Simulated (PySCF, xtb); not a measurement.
C₂H₄Cl₂Si, SMILES Cl[SiH2]/C=C\Cl.

GFN2-xTB (xtb) at its own geometry gives an orbital gap of 4.10 eV and a dipole moment of 1.16 D.

Coordinates come from a PBE0-D3(BJ)/def2-SVP optimisation. The structure was generated by enumeration; whether it is a known compound was not checked. Other conformers were not sampled.

Question: What does B3LYP/def2-TZVP in PySCF give? (Estimate from the structure and the level; the computed values follow.)

Answer: gap 6.33 eV (levels -7.68 and -1.35 eV), dipole 1.68 D.
